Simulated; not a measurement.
Species: Cm5+. Configuration: [Rn] 5f5. Method: Dirac Kohn-Sham, BLYP, spin-unpolarised, spherical densities, point nucleus; open shells fill j = l - 1/2 first; computed with a radial shooting solver on a logarithmic mesh with Libxc functionals.

Radial electron density D(r) = 4 pi r^2 rho(r):

r (bohr),D(r) (e/bohr)
0.0006082,15.71
0.0007024,18.94
0.0008177,23.01
0.0009519,27.84
0.001108,33.54
0.00128,39.83
0.00149,47.49
0.001734,56.24
0.002003,65.55
0.002332,76.38
0.002715,88.09
0.00316,100.4
0.00365,112.2
0.004249,124.2
0.004947,135.1
0.005713,143.6
0.006651,149.9
0.007742,152.7
0.009013,152.0
0.01041,148.3
0.01212,142.4
0.01411,136.4
0.01629,133.2
0.01897,134.6
0.02208,142.4
0.02571,156.0
0.02969,170.9
0.03456,183.7
0.04023,187.8
0.04647,181.7
0.05409,167.9
0.06297,155.2
0.07331,153.2
0.08467,163.4
0.09857,178.9
0.1147,183.7
0.1325,169.7
0.1543,141.7
0.1796,119.7
0.2091,118.2
0.2415,129.9
0.2811,134.9
0.3272,118.3
0.3779,89.08
0.44,61.85
0.5122,48.77
0.5963,45.21
0.6886,41.67
0.8017,34.19
0.9333,25.62
1.078,19.34
1.255,14.78
1.461,10.97
1.701,7.221
1.964,4.110
2.286,1.830
2.662,0.6355
3.074,0.1803
3.579,0.03455
4.166,0.004446
4.85,0.0003662

D(r) has 4 maxima, at r = 0.00806, 0.0396, 0.111, 0.272 bohr, and minima at 0.0170, 0.0693, 0.195 bohr, inside which lie 2.09, 10.80, 30.12 electrons.

The calculation behind this took 0.18 s of wall time on one thread (processor not recorded).
